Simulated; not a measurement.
A nudged elastic band was laid between two geometries of CH5BrFNSi (10 atoms, charge 0, multiplicity 1).

All numbers below come from RKS PBE0-D4/def2-SVP.

- movable images: 7
- climbing image: yes
- spring: 5.0 eV/Å²
- optimiser: quadratic models (default)
- start path: through a guess of the saddle point
- force threshold: 0.05 eV/Å
- iteration limit: 60
- end points: relaxed

Initial state:

```xyz
10
Properties=species:S:1:pos:R:3
C -1.146 0.159 -0.823
N -0.067 -0.609 -0.243
Si 1.100 -0.090 0.873
F 0.517 0.153 2.368
Br 1.897 1.890 0.271
H -1.213 -0.001 -1.912
H -2.128 -0.079 -0.379
H -0.963 1.232 -0.668
H -0.086 -1.601 -0.454
H 2.172 -1.105 0.970
```

Final state:

```xyz
10
Properties=species:S:1:pos:R:3
C -0.988 -0.046 -0.441
N 0.229 -0.768 -0.042
Si 1.522 0.231 1.246
F 0.241 1.095 1.848
Br 2.134 1.626 -0.541
H -0.685 0.883 -0.943
H -1.613 -0.647 -1.117
H -1.552 0.222 0.460
H 0.802 -0.986 -0.862
H -0.007 -1.661 0.395
```

(1) Which bonds break or form, and what moves?

(2) Give the energies along the band, and the barrier.

(3) What is the geometry of the highest image?

The band took 17 iterations and of the order of 5 core-minutes.

## Answers

(1) Bonds broken: Si3–H10. Bonds formed: N2–H10.

(2) It converged. The highest image is number 5 of 0 to 8, 2.85 eV above the first end and 1.94 eV above the last; the last end lies 0.91 eV above the first. Neighbouring images differ by up to 2.1 eV, so the band resolves the path poorly. A vibrational analysis at the climbing image gives one clearly imaginary mode, 1454i cm⁻¹: a first-order saddle point. The orbitals stay closed-shell, which can raise the energy where a bond breaks towards radicals; this wasn't checked here.

```csv
image,path coordinate (Å),energy (eV),Si3–H10 (Å),N2–H10 (Å)
0,0.00,0.00,1.48,2.59
1,0.84,0.01,1.48,2.59
2,1.68,0.02,1.48,2.60
3,2.52,0.05,1.48,2.62
4,3.36,0.78,1.47,2.20
5,4.20,2.85,1.62,1.45
6,4.82,1.38,2.10,1.04
7,5.43,0.97,2.49,1.02
8,6.05,0.91,2.58,1.02
```

(3) 
```xyz
10
Properties=species:S:1:pos:R:3:forces:R:3
C -1.180 -0.041 -0.546 0.03 -0.01 0.01
N 0.146 -0.558 -0.252 -0.01 0.00 -0.01
Si 1.348 0.081 1.004 0.01 0.02 0.01
F 0.311 1.048 1.821 0.00 0.00 0.00
Br 2.795 1.514 0.016 0.00 0.00 0.00
H -1.135 0.754 -1.310 0.00 0.00 0.00
H -1.851 -0.837 -0.902 -0.01 0.00 0.00
H -1.596 0.400 0.369 -0.01 0.00 0.00
H 0.593 -1.042 -1.033 0.00 0.00 0.00
H 0.651 -1.369 0.835 -0.01 -0.01 -0.01
```

The run took 2.4 min on 2 threads of AMD EPYC 9R45 96-Core Processor (Zen 5), on a shared host, peak memory 0.34 GiB.
